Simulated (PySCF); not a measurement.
# A series of derivatives of methylsulfanylsilane

Parent skeleton `[CH3:1][S:2][SiH3:3]`; one hydrogen on atom 3 is replaced by X. Hydrogens on one atom are averaged.

PySCF 2.14.0 with density-fitted response routines calculation with geometry: PBE0-D3(BJ)/def2-SVP and σ from GIAO-PBE0/pcSseg-1; isolated molecule, single conformer, equivalent nuclei averaged, no relativistic terms.

Scale: 13C and 29Si and 1H vs TMS; 33S against CS2 (reference shieldings calculated alike).

Parent (X = H): C1 15.6, S2 -228.5, Si3 -45.9, H(C1) 1.92, H(Si3) 4.53 ppm. Effects are Δδ = δ(X) − δ(H), positive for deshielding.

Known members:
| X | C1 | S2 | Si3 | H(C1) | H(Si3) |
| --- | --- | --- | --- | --- | --- |
| Ph | -2.4 | -1.4 | +24.3 | +0.16 | +0.75 |
| CH3 | -1.0 | +12.4 | +31.1 | +0.00 | +0.17 |
| nPr | -1.0 | +7.6 | +34.3 | +0.01 | +0.08 |

Four more derivatives gave (Δδ, ppm):
```tsv
compound	C1	S2	Si3	H(C1)	H(Si3)
1	-2.3	+13.0	+0.9	+0.41	+0.18
2	-6.0	+16.0	+44.7	-0.13	+0.88
3	-0.9	+8.4	+12.1	+0.03	+0.46
4	-3.3	+70.6	+33.6	+0.07	+0.67
```

Question: Their substituents are CONMe2, COOCH3, N(SiH3)2, OCOCH3. Which is which?

Answer: 1: X = COOCH3 (COC(=O)[SiH2]SC); 2: X = OCOCH3 (CS[SiH2]OC(C)=O); 3: X = CONMe2 (CS[SiH2]C(=O)N(C)C); 4: X = N(SiH3)2 (CS[SiH2]N([SiH3])[SiH3]).

Timing: 8 timed runs behind this (PBE0/pcSseg-1 NMR shielding; inputs of 9 to 19 atoms) took 4.7 to 75 s of wall time each (median 28 s), on one thread of various Arm Neoverse and Intel Xeon processors (where recorded). Some hosts were shared with other jobs.
